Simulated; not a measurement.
Values are calculated unless marked as measured or tabulated.
Species: He+. Configuration: 1s1.

Code: a radial shooting solver on a logarithmic mesh with Libxc functionals. Model: non-relativistic Kohn-Sham, PBE, spin-polarised, spherical densities, point nucleus; open shells are filled with parallel spins first.

Energy parts (hartree):
| part | energy |
|---|---|
| total | -1.99377 |
| kinetic | 1.98786 |
| electron-nucleus | -3.98717 |
| Hartree | 0.61899 |
| exchange-correlation | -0.61346 |

Orbitals (lengths in bohr, moments of r in powers of bohr; r(max) is where P^2 peaks):
1s up: occ. 1; eigenvalue (hartree) -1.54489; r(max) 0.4957

The highest occupied level is 1s up at -42.039 eV. Virial ratio -V/T = 2.00297. For comparison, the ionisation energy in NIST's Atomic Spectra Database is 54.418 eV (theoretical). In exact Kohn-Sham theory the highest level is minus the ionisation energy, but local and semilocal functionals leave it too shallow, through self-interaction and a potential that decays too fast; potentials with the right tail come closer. Summed over all electrons, <r^2> = 0.7794 bohr^2, which gives a Langevin (diamagnetic) susceptibility term of -0.617 x 10^-6 cm^3/mol. The density falls to 0.001 e/bohr^3 at r = 1.99 bohr. The spin density at the nucleus is 2.592 e/bohr^3 (1s 2.592), a Fermi contact field of 136 T. Spin moment in Bohr magnetons: 1.

Timing: the run behind this took 0.02 s (wall time) on one thread (processor not recorded).
